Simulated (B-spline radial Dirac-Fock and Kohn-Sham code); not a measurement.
**Dipole and non-dipole photoemission parameters of Bh 3d3/2**

System: atomic bohrium, [Rn] 5f14 6d5 7s2 (predicted ground configuration); threshold 5802.9 eV (orbital energy of the model). Calculated with a radial finite-basis atomic code, using Dirac-Hartree-Slater photoionisation with a Latter tail; cross sections with all multipoles, angular parameters from the dipole term and its interference with E2.

For linearly polarised light dσ/dΩ = σ/(4π) [1 + β P₂(cos θ) + (δ + γ cos²θ) sin θ cos φ], with θ from the polarisation vector and φ the angle between the beam and the projection of the electron momentum on the plane normal to the polarisation.

| hν (eV) | σ (kb) | β | γ | δ |
| --- | --- | --- | --- | --- |
| 6080 | 94.8 | 0.332 | -0.234 | -0.084 |
| 8430 | 38.5 | 1.016 | -0.254 | 0.070 |
| 8690 | ? | ? | ? | ? |
| 10000 | 23.5 | 1.176 | 0.053 | 0.121 |
| 10900 | 18.1 | 1.233 | 0.236 | 0.140 |
| 11700 | 14.7 | 1.270 | 0.396 | 0.154 |
| 13500 | 9.45 | 1.325 | 0.736 | 0.177 |
| 15000 | 6.80 | 1.352 | 0.998 | 0.192 |

**Question.** Give the values at 8690 eV.

**Answer.** σ = 35.3 kb, β = 1.050, γ = -0.207, δ = 0.081.
